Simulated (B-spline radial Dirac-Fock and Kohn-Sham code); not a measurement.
Core and valence levels of Cf⁶⁶⁺

System: Cf⁶⁶⁺ in the configuration [Ar] 3d10 4s2 4p2; nuclear rms radius 5.8435 fm (A = 251).

Calculated with an atomic code on a B-spline grid, using Dirac-Fock (average of configuration) total-energy differences with a finite nucleus, the Breit interaction including its frequency dependence, and self-energy and vacuum-polarisation corrections. Correlation energy is missing from these numbers. Energies are counted from the vacuum level.

All terms are in eV, carry their sign (relaxation lowers the binding energy) and add up to the binding energy; ⟨r⟩ is the mean radius of the orbital in the initial state.

```
subshell  −ε (Koopmans)  relaxation    Gaunt  retardation  self-energy  vacuum polarisation  binding energy  ⟨r⟩ (bohr)
       K       140255.7      -64.73  -663.95        64.09      -444.03               122.14        139269.2       0.012
      L1        30433.4      -23.70   -85.56         6.96       -76.34                20.46         30275.3       0.051
      L2        29545.1      -29.32  -141.36        12.51        -9.41                 3.05         29380.5       0.041
      L3        24252.0      -22.79   -86.98        21.26        -7.28                -0.57         24155.6       0.052
      M1        10833.0       -4.55   -19.87         1.87       -18.66                 5.02         10796.8       0.131
      M2        10438.4       -5.63   -31.48         2.46        -2.89                 0.84         10401.7       0.123
      M3         9134.6       -4.04   -19.36         4.91        -2.18                -0.18          9113.8       0.141
      M4         8550.6       -5.77   -14.76         1.57         0.98                -0.21          8532.4       0.121
      M5         8294.3       -5.12   -10.84         1.72         0.35                -0.19          8280.3       0.126
      N1         5281.4       -0.50    -7.05         0.80        -6.38                 1.72          5270.0       0.261
    N2,3         4816.3       -0.47    -8.06         1.61        -0.85                 0.06          4808.6       0.281
```

For the deepest level, K (1s), the Breit terms make up -0.431 % of the binding energy, QED -0.231 % and orbital relaxation -0.046 %.

Going to the tabulated ground configuration of the next ion removes an electron from N2,3 (4p), computed at 4808.6 eV. NIST lists 5100 ± 40 eV as the ionisation energy of this species (theoretical), +291.44 eV from the computed value. Where a p, d or f shell is open in either ion the computed value averages over both j values and all terms, while the table refers to the lowest levels; that difference holds spin-orbit splitting (largest in heavy or highly charged ions), term energies where several electrons share open shells, and correlation, and it can reach 10 % or more.
